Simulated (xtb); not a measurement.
xtb input (GFN1-xTB):

```bash
xtb mol.xyz --gfn 1 --sp --chrg 0 --uhf 1
```
mol.xyz:
```
7

B     -0.96009521     0.13120463    -0.01370137
N      0.63504834    -0.13477306    -0.03981207
H     -1.21385758     1.20242986    -0.47732170
H     -1.43957867    -0.29568526     0.99363338
H      0.83054334    -1.10846828     0.17477974
H      1.17231349     0.43494880     0.62287371
H      1.00571709     0.05416318    -0.96677382
```

Output:

```
-----------------------------------------------------------
     |                   =====================                   |
     |                           x T B                           |
     |                   =====================                   |
     |                         S. Grimme                         |
     |          Mulliken Center for Theoretical Chemistry        |
     |                    University of Bonn                     |
      -----------------------------------------------------------

   xtb is free software: you can redistribute it and/or modify it under
   the terms of the GNU Lesser General Public License as published by
   the Free Software Foundation, either version 3 of the License, or
   (at your option) any later version.

   xtb is distributed in the hope that it will be useful,
   but WITHOUT ANY WARRANTY; without even the implied warranty of
   MERCHANTABILITY or FITNESS FOR A PARTICULAR PURPOSE.  See the
   GNU Lesser General Public License for more details.

   Cite this work as:
   * C. Bannwarth, E. Caldeweyher, S. Ehlert, A. Hansen, P. Pracht,
     J. Seibert, S. Spicher, S. Grimme, WIREs Comput. Mol. Sci., 2020, 11,
     e01493. DOI: 10.1002/wcms.1493

   for GFN2-xTB:
   * C. Bannwarth, S. Ehlert and S. Grimme., J. Chem. Theory Comput., 2019,
     15, 1652-1671. DOI: 10.1021/acs.jctc.8b01176
   for GFN1-xTB:
   * S. Grimme, C. Bannwarth, P. Shushkov, J. Chem. Theory Comput., 2017,
     13, 1989-2009. DOI: 10.1021/acs.jctc.7b00118
   for GFN0-xTB:
   * P. Pracht, E. Caldeweyher, S. Ehlert, S. Grimme, ChemRxiv, 2019, preprint.
     DOI: 10.26434/chemrxiv.8326202.v1
   for GFN-FF:
   * S. Spicher and S. Grimme, Angew. Chem. Int. Ed., 2020, 59, 15665-15673.
     DOI: 10.1002/anie.202004239

   for ALPB and GBSA implicit solvation:
   * S. Ehlert, M. Stahn, S. Spicher, S. Grimme, J. Chem. Theory Comput.,
     2021, 17, 4250-4261. DOI: 10.1021/acs.jctc.1c00471

   for ddCOSMO and CPCM-X implicit solvation:
   * M. Stahn, S. Ehlert, S. Grimme, J. Phys. Chem. A,
     2023, XX, XXXX-XXXX. DOI: 10.1021/acs.jpca.3c04382

   for DFT-D4:
   * E. Caldeweyher, C. Bannwarth and S. Grimme, J. Chem. Phys., 2017,
     147, 034112. DOI: 10.1063/1.4993215
   * E. Caldeweyher, S. Ehlert, A. Hansen, H. Neugebauer, S. Spicher,
     C. Bannwarth and S. Grimme, J. Chem. Phys., 2019, 150, 154122.
     DOI: 10.1063/1.5090222
   * E. Caldeweyher, J.-M. Mewes, S. Ehlert and S. Grimme, Phys. Chem. Chem. Phys.
     2020, 22, 8499-8512. DOI: 10.1039/D0CP00502A

   for sTDA-xTB:
   * S. Grimme and C. Bannwarth, J. Chem. Phys., 2016, 145, 054103.
     DOI: 10.1063/1.4959605

   in the mass-spec context:
   * V. Asgeirsson, C. Bauer and S. Grimme, Chem. Sci., 2017, 8, 4879.
     DOI: 10.1039/c7sc00601b
   * J. Koopman and S. Grimme, ACS Omega 2019, 4, 12, 15120-15133.
     DOI: 10.1021/acsomega.9b02011

   for metadynamics refer to:
   * S. Grimme, J. Chem. Theory Comput., 2019, 155, 2847-2862
     DOI: 10.1021/acs.jctc.9b00143

   for SPH calculations refer to:
   * S. Spicher and S. Grimme, J. Chem. Theory Comput., 2021, 17, 1701-1714
     DOI: 10.1021/acs.jctc.0c01306

   for ONIOM refer to:
   * C. Plett, A. Katbashev, S. Ehlert, S. Grimme, M. Bursch,
     Phys. Chem. Chem. Phys., 2023, 25, 17860-17868. DOI: 10.1039/D3CP02178E

   for DIPRO refer to:
   * J. Kohn, N. Gildemeister, S. Grimme, D. Fazzi, A. Hansen,
     J. Chem. Phys., 2023, just accepted.

   for PTB refer to:
   * S. Grimme, M. Mueller, A. Hansen, J. Chem. Phys., 2023, 158, 124111.
     DOI: 10.1063/5.0137838

   with help from (in alphabetical order)
   P. Atkinson, C. Bannwarth, F. Bohle, G. Brandenburg, E. Caldeweyher
   M. Checinski, S. Dohm, S. Ehlert, S. Ehrlich, I. Gerasimov, C. Hölzer
   A. Katbashev, J. Kohn, J. Koopman, C. Lavigne, S. Lehtola, F. März, M. Müller,
   F. Musil, H. Neugebauer, J. Pisarek, C. Plett, P. Pracht, F. Pultar,
   J. Seibert, P. Shushkov, S. Spicher, M. Stahn, M. Steiner, T. Strunk,
   J. Stückrath, T. Rose, and J. Unsleber

   ID    Z sym.   atoms
    1    5 B      1
    2    7 N      2
    3    1 H      3-7

           -------------------------------------------------
          |                Calculation Setup                |
           -------------------------------------------------

           -------------------------------------------------
          |                 G F N 1 - x T B                 |
           -------------------------------------------------

        Reference                      10.1021/acs.jctc.7b00118
      * Hamiltonian:
        H0-scaling (s, p, d)           1.850000    2.250000    2.000000
        zeta-weighting                 0.000000
      * Dispersion:
        s8                             2.400000
        a1                             0.630000
        a2                             5.000000
        s9                             0.000000
      * Repulsion:
        kExp                           1.500000
        rExp                           1.000000
      * Coulomb:
        alpha                          2.000000
        third order                    atomic
        anisotropic                    false
      * Halogen bond correction:
        rad-scale                      1.300000
        damping                        0.440000

          ...................................................
          :                      SETUP                      :
          :.................................................:
          :  # basis functions                  18          :
          :  # atomic orbitals                  18          :
          :  # shells                           14          :
          :  # electrons                        13          :
          :  # halogen bonds                     0          :
          :  max. iterations                   250          :
          :  Hamiltonian                  GFN1-xTB          :
          :  restarted?                      false          :
          :  GBSA solvation                  false          :
          :  PC potential                    false          :
          :  electronic temp.          300.0000000     K    :
          :  accuracy                    1.0000000          :
          :  -> integral cutoff          0.2500000E+02      :
          :  -> integral neglect         0.1000000E-07      :
          :  -> SCF convergence          0.1000000E-05 Eh   :
          :  -> wf. convergence          0.2000000E-04 e    :
          :  Broyden damping             0.4000000          :
          :  net charge                          0          :
          :  unpaired electrons                  1          :
          ...................................................

 iter      E             dE          RMSdq      gap      omega  full diag
   1     -7.2301331 -0.723013E+01  0.741E+00    3.75       0.0  T
   2     -7.2759806 -0.458475E-01  0.418E+00    2.31       1.0  T
   3     -7.2785113 -0.253068E-02  0.103E+00    1.47       1.0  T
   4     -7.2790423 -0.530965E-03  0.609E-02    1.62       1.0  T
   5     -7.2790501 -0.782152E-05  0.216E-02    1.65       1.7  T
   6     -7.2790506 -0.504863E-06  0.233E-03    1.66      16.2  T
   7     -7.2790506 -0.841709E-08  0.406E-04    1.66      93.2  T
   8     -7.2790506 -0.500462E-10  0.115E-04    1.66     328.5  T
   9     -7.2790506 -0.656719E-11  0.263E-05    1.66    1438.6  T

   *** convergence criteria satisfied after 9 iterations ***

         #    Occupation            Energy/Eh            Energy/eV
      -------------------------------------------------------------
         1        2.0000           -0.8137869             -22.1443
         2        2.0000           -0.6018364             -16.3768
         3        2.0000           -0.6015012             -16.3677
         4        2.0000           -0.5571643             -15.1612
         5        2.0000           -0.4565241             -12.4227
         6        2.0000           -0.4043343             -11.0025
         7        1.0000           -0.2387282              -6.4961 (HOMO)
         8                         -0.1776672              -4.8346 (LUMO)
         9                         -0.0980894              -2.6691
        10                         -0.0967082              -2.6316
        11                         -0.0210584              -0.5730
        12                          0.0017393               0.0473
       ...                                ...                  ...
        18                          0.6373072              17.3420
      -------------------------------------------------------------
                  HL-Gap            0.0610611 Eh            1.6616 eV
             Fermi-level           -0.2648645 Eh           -7.2073 eV

 SCC (total)                   0 d,  0 h,  0 min,  0.006 sec
 SCC setup                      ...        0 min,  0.000 sec (  3.139%)
 Dispersion                     ...        0 min,  0.000 sec (  1.422%)
 classical contributions        ...        0 min,  0.000 sec (  0.650%)
 integral evaluation            ...        0 min,  0.001 sec ( 19.032%)
 iterations                     ...        0 min,  0.002 sec ( 35.710%)
 molecular gradient             ...        0 min,  0.002 sec ( 32.878%)
 printout                       ...        0 min,  0.000 sec (  6.578%)

         :::::::::::::::::::::::::::::::::::::::::::::::::::::
         ::                     SUMMARY                     ::
         :::::::::::::::::::::::::::::::::::::::::::::::::::::
         :: total energy              -7.200784296808 Eh    ::
         :: gradient norm              0.028038178241 Eh/a0 ::
         :: HOMO-LUMO gap              1.661555786007 eV    ::
         ::.................................................::
         :: SCC energy                -7.279050602743 Eh    ::
         :: -> electrostatic           0.023864826331 Eh    ::
         :: repulsion energy           0.079375397719 Eh    ::
         :: dispersion energy         -0.001109091784 Eh    ::
         :: halogen bond corr.         0.000000000000 Eh    ::
         :: add. restraining           0.000000000000 Eh    ::
         :: total charge               0.000000000000 e     ::
         :::::::::::::::::::::::::::::::::::::::::::::::::::::

           -------------------------------------------------
          |                Property Printout                |
           -------------------------------------------------

    * Orbital Energies and Occupations

         #    Occupation            Energy/Eh            Energy/eV
      -------------------------------------------------------------
         1        2.0000           -0.8137869             -22.1443
         2        2.0000           -0.6018364             -16.3768
         3        2.0000           -0.6015012             -16.3677
         4        2.0000           -0.5571643             -15.1612
         5        2.0000           -0.4565241             -12.4227
         6        2.0000           -0.4043343             -11.0025
         7        1.0000           -0.2387282              -6.4961 (HOMO)
         8                         -0.1776672              -4.8346 (LUMO)
         9                         -0.0980894              -2.6691
        10                         -0.0967082              -2.6316
        11                         -0.0210584              -0.5730
        12                          0.0017393               0.0473
        13                          0.0787572               2.1431
        14                          0.1922319               5.2309
        15                          0.2014217               5.4810
        16                          0.2598831               7.0718
        17                          0.4579667              12.4619
        18                          0.6373072              17.3420
      -------------------------------------------------------------
Note: The following floating-point exceptions are signalling: IEEE_DENORMAL
normal termination of xtb
                  HL-Gap            0.0610611 Eh            1.6616 eV
             Fermi-level           -0.2648645 Eh           -7.2073 eV

  Mulliken/CM5 charges         n(s)   n(p)   n(d)
     1B    -0.14065 -0.36107   0.987  2.153  0.000
     2N    -0.27511 -0.83108   1.462  3.814  0.000
     3H    -0.10174  0.00510   1.102  0.000  0.000
     4H    -0.10174  0.00510   1.102  0.000  0.000
     5H     0.20115  0.39056   0.799  0.000  0.000
     6H     0.21695  0.40084   0.783  0.000  0.000
     7H     0.20115  0.39056   0.799  0.000  0.000

Wiberg/Mayer (AO) data.
largest (>0.10) Wiberg bond orders for each atom

 ---------------------------------------------------------------------------
     #   Z sym  total        # sym  WBO       # sym  WBO       # sym  WBO
 ---------------------------------------------------------------------------
     1   5 B    2.739 --     3 H    0.972     4 H    0.972     2 N    0.662
     2   7 N    3.467 --     5 H    0.937     7 H    0.937     6 H    0.931
                             1 B    0.662
     3   1 H    0.995 --     1 B    0.972
     4   1 H    0.995 --     1 B    0.972
     5   1 H    1.009 --     2 N    0.937
     6   1 H    0.965 --     2 N    0.931
     7   1 H    1.009 --     2 N    0.937
 ---------------------------------------------------------------------------

Topologies differ in total number of bonds
Writing topology from bond orders to xtbtopo.mol

 dipole moment from electron density (au)
     X       Y       Z
   2.3453  -0.3547  -0.0013  total (Debye):    6.029

           -------------------------------------------------
          | TOTAL ENERGY               -7.200784296808 Eh   |
          | GRADIENT NORM               0.028038178241 Eh/α |
          | HOMO-LUMO GAP               1.661555786007 eV   |
           -------------------------------------------------

------------------------------------------------------------------------
------------------------------------------------------------------------
 total:
 SCF:
```
